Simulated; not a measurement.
Values are calculated unless marked as measured or tabulated.
All-electron atom: Ac3+ in [Xe] 4f14 5d10 6s1 6p6 5f1 (not the ground configuration). Level of theory: scalar-relativistic Kohn-Sham, SOGGA, spin-polarised, spherical densities, finite nucleus; open shells are filled with parallel spins first (spin-orbit coupling, left out, can overturn this in heavy ions); Fermi nuclear charge, rms radius 5.6697 fm (a radial shooting solver on a logarithmic mesh with Libxc functionals).

X-ray form factor f0, the Fourier transform of the density (f0(0) = 86):

sin(theta)/lambda (1/angstrom),f0 (electrons)
0.05,85.051
0.1,82.432
0.15,78.705
0.2,74.503
0.25,70.308
0.3,66.380
0.4,59.509
0.5,53.656
0.6,48.519
0.8,40.140
1,33.851
1.25,27.754
1.5,22.945
2,16.776

Timing: the run behind this took 0.29 s of wall time on one thread (processor not recorded).
